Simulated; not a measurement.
Species: Fr I. Configuration: [Rn] 7s1. Method: Dirac Kohn-Sham, Slater X-alpha with alpha = 0.885, spin-unpolarised, spherical densities, point nucleus; computed with a radial shooting solver on a logarithmic mesh with Libxc functionals.

Normalised radial functions P(r) = r R(r) (large component), r in bohr:

```
   r/bohr * 5p3/2, o 5d5/2, + 6p3/2 (the largest magnitude, 1.23, reaches the edge; | marks zero, & curves that meet)
0.0005778                             &
0.0009413                             &
 0.001533                             &
 0.002518                             &
 0.004102                             &*
 0.006683                             o&
  0.01089                             o+ *
  0.01788                             |o+   *
  0.02912                             | o+    *
  0.04744                             | +  o*
  0.07729                         *  +|        o
   0.1269                  *      +   |      o
   0.2068                       o     | + *
   0.3368                o            |    +         *
   0.5487               *       +     |       o
    0.901  *                      +   |                        o
    1.468                    *        |            +o
    2.391                            *|  o           +
    3.895                             &     +
    6.397                             &+
    10.42                             &
    16.98                             &
```

5p3/2: eigenvalue -139.45 eV, 3 radial nodes at r = 0.0667, 0.189, 0.452 bohr, <r> = 0.864 bohr, 90 % of the charge inside 1.23 bohr. 5d5/2: eigenvalue -59.680 eV, 2 radial nodes at r = 0.170, 0.472 bohr, <r> = 1.03 bohr, 90 % of the charge inside 1.52 bohr. 6p3/2: eigenvalue -12.328 eV, 4 radial nodes at r = 0.0666, 0.188, 0.437, 1.03 bohr, <r> = 2.28 bohr, 90 % of the charge inside 3.35 bohr.

Timing: the calculation behind this needed 0.27 s (wall time) on one thread (processor not recorded).
